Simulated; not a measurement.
Polarisability of neutral fermium, [Rn] 5f12 7s2, at imaginary frequency. Calculated with a radial shooting solver on a logarithmic mesh with Libxc functionals: scalar-relativistic Kohn-Sham, exchange-only LDA, spin-polarised, spherical densities, finite nucleus; open shells are filled with parallel spins first (spin-orbit coupling, left out, can overturn this in heavy ions); Fermi nuclear charge, rms radius 5.89 fm (estimated from 0.836 A^(1/3) + 0.57 fm). Response by self-consistent Sternheimer equations with the Hartree and adiabatic exchange-only LDA kernel, the relativistic mass of each level held fixed and spin-orbit coupling left out.

| w (hartree) | alpha1(iw) (bohr^3) |
|---|---|
| 0.00266 | 121.4 |
| 0.0143 | 120.1 |
| 0.0360 | 113.6 |
| 0.0697 | 97.13 |
| 0.118 | 72.33 |
| 0.186 | 47.99 |
| 0.280 | 30.10 |
| 0.413 | 18.83 |
| 0.605 | 12.07 |
| 0.892 | 7.867 |
| 1.35 | 5.008 |
| 2.12 | 2.939 |
| 3.59 | 1.480 |
| 6.94 | 0.5631 |
| 17.5 | 0.1243 |

Static values: alpha1 = 121.5 bohr^3 (18.00 angstrom^3; uncoupled 223.5). C6 = 1717, triple-dipole C9 = 146300 atomic units. One-pole (London) frequency 4 C6 / (3 alpha1^2) = 0.155 hartree, against 0.118 for minus the highest occupied eigenvalue. Recommended static value: 113 bohr^3 (Schwerdtfeger and Nagle, 2023 table).

The run behind this took 4.5 s of wall time on one thread (processor not recorded).
